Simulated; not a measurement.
Sn III, 48 electrons, occupied as [Kr] 4d10 5s2. Method: scalar-relativistic Kohn-Sham, LDA (Slater exchange, Perdew-Wang correlation), spin-unpolarised, spherical densities, finite nucleus; Fermi nuclear charge, rms radius 4.6519 fm; computed with a radial shooting solver on a logarithmic mesh with Libxc functionals.

Radial electron density D(r) = 4 pi r^2 rho(r):

r (bohr)  D(r) (e/bohr)
0.001005          1.576
0.001161          2.029
0.00133           2.570
0.001536          3.292
0.001759          4.147
0.002032          5.277
0.002328          6.599
0.002689          8.322
0.003105          10.44
0.003557          12.85
0.004108          15.90
0.004707          19.29
0.005436          23.45
0.006228          27.91
0.007192          33.15
0.008306          38.79
0.009517          44.31
0.01099           50.09
0.01259           55.14
0.01454           59.64
0.01666           62.69
0.01924           64.33
0.02222           64.18
0.02546           62.56
0.0294            59.86
0.03368           57.30
0.0389            55.79
0.04457           56.57
0.05147           60.37
0.05944           66.85
0.0681            74.01
0.07865           80.25
0.09011           82.54
0.1041            79.76
0.1192            72.89
0.1377            64.13
0.159             58.03
0.1822            57.39
0.2104            61.63
0.2411            66.52
0.2784            67.25
0.3189            60.79
0.3683            47.67
0.4254            33.37
0.4874            23.93
0.5629            20.47
0.6449            21.58
0.7447            23.37
0.8532            22.83
0.9854            19.38
1.138             14.44
1.304             9.969
1.506             6.370
1.725             4.117
1.992             2.608
2.283             1.673
2.636            0.9832
3.044            0.5133
3.488            0.2383
4.028           0.08628
4.615           0.02635
5.33           0.005691
6.106         0.0009944
7.052         0.0001097

D(r) has 4 maxima, at r = 0.0203, 0.0901, 0.263, 0.775 bohr, and minima at 0.0398, 0.172, 0.572 bohr, inside which lie 1.99, 11.14, 29.02 electrons.

Time and hardware: the calculation behind this needed 0.11 s of wall time on one thread (processor not recorded).
